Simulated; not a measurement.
Results of a calculation; reference values are marked as such.
Species: Hs+. Configuration: [Rn] 5f14 6d5 7s2 (the NIST ground configuration).

Level of theory: scalar-relativistic Kohn-Sham, r2SCAN, spin-polarised, spherical densities, finite nucleus; open shells are filled with parallel spins first (spin-orbit coupling, left out, can overturn this in heavy ions); meta-GGA in the generalised Kohn-Sham scheme; Fermi nuclear charge, rms radius 5.97 fm (estimated from 0.836 A^(1/3) + 0.57 fm) (a radial shooting solver on a logarithmic mesh with Libxc functionals).

Energy parts (eV):
part                       energy
total                 -1157309.60
kinetic                1486515.13
electron-nucleus      -3042850.85
Hartree                 416330.63
exchange-correlation    -17304.51

Orbitals (lengths in bohr, moments of r in powers of bohr; r(max) is where P^2 peaks):
| orbital | occ. | eigenvalue (eV) | r(max) |
|---|---|---|---|
| 1s up | 1 | -174310.9 | 0.005801 |
| 1s down | 1 | -174310.9 | 0.005801 |
| 2s up | 1 | -34905.62 | 0.03681 |
| 2s down | 1 | -34905.41 | 0.03681 |
| 2p up | 3 | -26893.05 | 0.03346 |
| 2p down | 3 | -26892.86 | 0.03346 |
| 3s up | 1 | -9279.558 | 0.1059 |
| 3s down | 1 | -9279.536 | 0.1059 |
| 3p up | 3 | -7124.313 | 0.1132 |
| 3p down | 3 | -7124.285 | 0.1132 |
| 3d up | 5 | -5707.777 | 0.09364 |
| 3d down | 5 | -5707.662 | 0.09364 |
| 4s up | 1 | -2606.226 | 0.2348 |
| 4s down | 1 | -2606.098 | 0.2348 |
| 4p up | 3 | -1906.238 | 0.2595 |
| 4p down | 3 | -1906.153 | 0.2595 |
| 4d up | 5 | -1364.168 | 0.2621 |
| 4d down | 5 | -1364.044 | 0.2621 |
| 4f up | 7 | -846.2198 | 0.2222 |
| 4f down | 7 | -846.0873 | 0.2223 |
| 5s up | 1 | -654.3981 | 0.4718 |
| 5s down | 1 | -653.9789 | 0.4718 |
| 5p up | 3 | -425.9906 | 0.5351 |
| 5p down | 3 | -425.6598 | 0.5352 |
| 5d up | 5 | -232.1304 | 0.5902 |
| 5d down | 5 | -231.8666 | 0.5904 |
| 5f up | 7 | -53.7798 | 0.6686 |
| 5f down | 7 | -53.1521 | 0.6683 |
| 6s up | 1 | -116.7257 | 0.9572 |
| 6s down | 1 | -115.3945 | 0.9535 |
| 6p up | 3 | -59.3582 | 1.165 |
| 6p down | 3 | -56.2719 | 1.153 |
| 6d up | 5 | -15.7768 | 1.571 |
| 6d down | 0 | -11.7529 | 1.556 |
| 7s up | 1 | -17.0413 | 2.253 |
| 7s down | 1 | -14.1998 | 2.365 |

The highest occupied level is 7s down at -14.200 eV. The density falls to 0.001 e/bohr^3 at r = 4.29 bohr. The electron density at the nucleus is 2.82e+07 e/bohr^3 (large components only). The spin density at the nucleus is 77.8 e/bohr^3 (1s 1.1, 2s -16.3, 3s 8.8, 4s 18.0, 5s 0.3, 6s -243.7, 7s 309.6). Spin moment in Bohr magnetons: 5.

Time and hardware: the calculation behind this took 0.36 s on one thread (processor not recorded).
